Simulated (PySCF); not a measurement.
Predicted microwave data (PBE0-D3(BJ)/def2-SVP geometry optimisation, gas phase (PySCF)) for one isomer of C5H14OSi2:

| Item | Value |
| --- | --- |
| Rotational constants | A = 1448, B = 1018, C = 890.3 MHz |
| Dipole components | \|μa\| = 0.73 D, \|μb\| = 2.13 D, \|μc\| = 0.52 D |
| Inertial defect | -277.56 u·Å² |
| κ | -0.54 |

Task: Which candidate fits, each taken in the one conformer that was computed?
A. `[CH3:1][CH2:2]/[C:3](=[CH:4]/[SiH3:5])[Si@H:6]([CH3:7])[OH:8]` with C1–C2–C3–C4 107°, C2–C3–Si6–C7 -117°, C3–Si6–O8–H 57°
B. `[SiH3:1][CH2:2][C@@H:3]1[CH2:4][O:5][CH2:6][CH2:7][SiH2:8]1` with Si1–C2–C3–C4 -174°, C2–C3–C4–O5 177°, C3–C4–O5–C6 74°, C4–O5–C6–C7 -72°, O5–C6–C7–Si8 54°
C. `[CH2:1]=[C:2]([CH3:3])[Si@@:4]([OH:5])([SiH3:6])[CH2:7][CH3:8]` with C1–C2–Si4–O5 -11°, C2–Si4–O5–H -62°, C2–Si4–C7–C8 177°
D. `[SiH3:1][CH2:2][SiH:3]1[CH2:4][CH2:5][O:6][CH2:7][CH2:8]1` with Si1–C2–Si3–C4 -179°, C2–Si3–C4–C5 162°, Si3–C4–C5–O6 -56°, C4–C5–O6–C7 73°, C5–O6–C7–C8 -72°
E. `[CH2:1]=[CH:2][CH2:3][Si:4]([CH3:5])([CH3:6])[O:7][SiH3:8]` with C1–C2–C3–Si4 -105°, C2–C3–Si4–C5 -57°, C3–Si4–O7–Si8 -30°
F. `[CH3:1][CH2:2]/[C:3](=[CH:4]\[SiH3:5])[Si@@H:6]([CH3:7])[OH:8]` with C1–C2–C3–C4 115°, C2–C3–Si6–C7 98°, C3–Si6–O8–H -53°

Result: C. It is C=C(C)[Si@@](O)([SiH3])CC, an asymmetric top, point group C1. The candidates at the same level (rigid rotor, commonest isotopes):

| SMILES | A (MHz) | B (MHz) | C (MHz) | μa (D) | μb (D) | μc (D) | Δ (u·Å²) | point group | rotor |
| --- | --- | --- | --- | --- | --- | --- | --- | --- | --- |
| C=CC[Si](C)(C)O[SiH3] | 1414 | 1165 | 821.0 | 1.03 | 0.79 | 0.09 | -175.86 | C1 | asymmetric top |
| [SiH3]C[C@@H]1COCC[SiH2]1 | 2826 | 793.7 | 657.1 | 0.44 | 0.11 | 0.64 | -46.41 | C1 | asymmetric top |
| C=C(C)[Si@@](O)([SiH3])CC | 1448 | 1018 | 890.3 | 0.73 | 2.13 | 0.52 | -277.56 | C1 | asymmetric top |
| CC/C(=C\[SiH3])[Si@@H](C)O | 1697 | 843.0 | 665.4 | 0.22 | 0.41 | 1.20 | -137.83 | C1 | asymmetric top |
| CC/C(=C/[SiH3])[Si@H](C)O | 1385 | 1082 | 780.1 | 0.26 | 1.05 | 0.92 | -184.33 | C1 | asymmetric top |
| [SiH3]C[SiH]1CCOCC1 | 3185 | 713.1 | 618.6 | 0.36 | 0.79 | 0.03 | -50.53 | C1 | near-prolate asymmetric top |

`C=CC[Si](C)(C)O[SiH3]` has B 14 % too high; `[SiH3]C[SiH]1CCOCC1` has A 120 % too high; `[SiH3]C[C@@H]1COCC[SiH2]1` has A 95 % too high; `CC/C(=C/[SiH3])[Si@H](C)O` has C 12 % too low; `CC/C(=C\[SiH3])[Si@@H](C)O` has C 25 % too low. No structure here is proved a minimum.

Run times: 6 timed runs behind this (PBE0-D3(BJ)/def2-SVP geometry optimisation; inputs of 22 atoms) needed 2.6 to 12 min of wall time each (median 6.2 min), on one thread of various Arm Neoverse and Intel Xeon processors (where recorded). Some hosts were shared with other jobs, which can slow a run.
